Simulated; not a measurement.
Reactions of `F[CH2][ZnH]`.

Program: an electronic-structure code. Geometries: PBE0-D4/def2-TZVP. ΔE: electronic, gas phase. CBS: MP2 limit from def2 TZ/QZ plus the TZ coupled-cluster correction, frozen cores. This one scheme is used for every species. Elements past krypton have def2 core potentials. For Br, Ga, I outer-core shells are correlated without core-valence functions, which leaves a few kJ/mol of doubt a bond. Scalar relativity is left out up to krypton. One conformer a species, not always the lowest. Close contacts that the SMILES don't draw, and that count in the energies: Zn···N 2.48 Å in `NC[CH2][ZnH]`.

(1) Order these by ΔE at CCSD(T)/CBS, lowest first. (Best estimate.)
A. `F[CH2][ZnH]` + `C[S][GaH2]` → `[ZnH][S][GaH2]` + `CCF`
B. `F[CH2][ZnH]` + HBr → `[ZnH][Br]` + `CF`
C. `F[CH2][ZnH]` + `N=CO` → `O/C=[N]/[ZnH]` + `CF`
D. `F[CH2][ZnH]` + `C[SiH2]NCF` → `C[SiH2][NH][ZnH]` + `FCCF`
E. `F[CH2][ZnH]` + `NBCCN` → `NC[CH2][ZnH]` + `NBCF`
F. `F[CH2][ZnH]` + HI → `FCI` + `[ZnH2]`
G. `F[CH2][ZnH]` + `BS` → `B[S][ZnH]` + `CF`

Largest T1 diagnostic: 0.017, for `B[S][ZnH]`.

Answers

(1) B (-200.6 kJ/mol), A (-183.0 kJ/mol), G (-134.6 kJ/mol), D (-92.1 kJ/mol), C (-67.0 kJ/mol), E (-36.7 kJ/mol), F (+13.9 kJ/mol).

Wall-clock times of runs on species here (2 to 14 atoms): PBE0-D4/def2-TZVP relaxation (20 runs), 2 to 83 s each; PBE0-D4/def2-TZVP vibrational analysis (16 runs), 3.5 s to 2.6 min each. They ran on 2 to 4 threads of various AMD EPYC, Arm Neoverse and Intel Xeon processors (where recorded). Some hosts were shared with other jobs. The program was a development build.
